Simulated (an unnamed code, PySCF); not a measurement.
Energy difference R1 → P1, each structure at its B3LYP-D3(BJ)/def2-TZVP stationary point, reached from a drawn start; harmonic modes at that level show minima.
R1, C4H5 (SMILES [CH]=CC=C) (charge 0, multiplicity 2):
```xyz
9

C     -1.860    -0.824    -0.267
C     -0.584    -0.529    -0.358
C      0.115     0.469     0.441
C      1.415     0.738     0.316
H     -2.562    -1.495    -0.734
H      0.025    -1.067    -1.092
H     -0.482     1.005     1.170
H      2.034     0.216    -0.405
H      1.899     1.487     0.928
```
P1, C4H5 (SMILES C#C[CH]C) (charge 0, multiplicity 2):
```xyz
9

C      2.254     0.362     0.343
C      1.134    -0.112     0.243
C     -0.127    -0.630     0.128
C     -1.315     0.172    -0.293
H      3.230     0.769     0.432
H     -0.270    -1.681     0.354
H     -2.090     0.158     0.481
H     -1.770    -0.246    -1.197
H     -1.045     1.208    -0.491
```

| level | reaction energy (eV) | cost |
|---|---|---|
| HF/cc-pVDZ | -0.141 | - |
| SVWN5/def2-TZVPP | -0.516 | ×0.6 |
| BLYP-D3(BJ)/def2-TZVPP | -0.439 | ×1 |
| revPBE/def2-TZVPP | -0.445 | ×1 |
| revPBE-D3(BJ)/def2-TZVPP | -0.418 | ×1 |
| r2SCAN-D4/def2-TZVPP | -0.443 | ×2 |
| B3LYP/def2-TZVPP | -0.453 | ×1 |
| BHLYP-D3(BJ)/def2-TZVPP | -0.418 | ×2 |
| BHLYP-D4/def2-TZVPP | -0.423 | ×2 |
| CAM-B3LYP-D3(BJ)/def2-TZVPP | -0.464 | ×2 |
| CAM-B3LYP-D4/def2-TZVPP | -0.464 | ×2 |
| wB97X-V/def2-TZVPP | -0.473 | ×3 |
| B2PLYP-D3(BJ)/def2-TZVPP | -0.460 | ×3 |
| MP2/cc-pVDZ | -0.662 | - |
| SCS-MP2/cc-pVDZ | -0.660 | - |
| SCS-MP2/cc-pVTZ | -0.766 | - |
| CCSD/cc-pVDZ | -0.344 | - |
| CCSD/cc-pVTZ | -0.435 | - |
| CCSD(T)/cc-pVTZ | -0.420 | ×50 |
| MP2/CBS(cc-pVTZ, cc-pVQZ) + ΔCCSD(T)/cc-pVTZ | -0.452 | ×50 |

P less R. No zero-point or thermal terms; open shells are unrestricted. One arrangement of each flexible species, with no search for the lowest.

Cores are frozen in the correlated methods. CBS(a, b) extrapolates the correlation energy as X⁻³ and adds the Hartree–Fock energy of set b.

Doubts at one or more of the structures used: a spin-contaminated determinant (HF/cc-pVDZ, MP2/cc-pVDZ, SCS-MP2/cc-pVDZ, SCS-MP2/cc-pVTZ, CCSD/cc-pVDZ, CCSD/cc-pVTZ, CCSD(T)/cc-pVTZ, MP2/CBS(cc-pVTZ, cc-pVQZ) + ΔCCSD(T)/cc-pVTZ).

The values were computed with the unnamed code (Gaussian orbitals); PySCF for the D3/D4 terms. All values are computed, each at the level named.

Costs are rough ratios of core time to PBE/def2-TZVPP (about 12 s over the structures, on one shared machine); a dash marks a level with no comparable run of its own.

The unnamed code is a quantum-chemistry and plane-wave program.
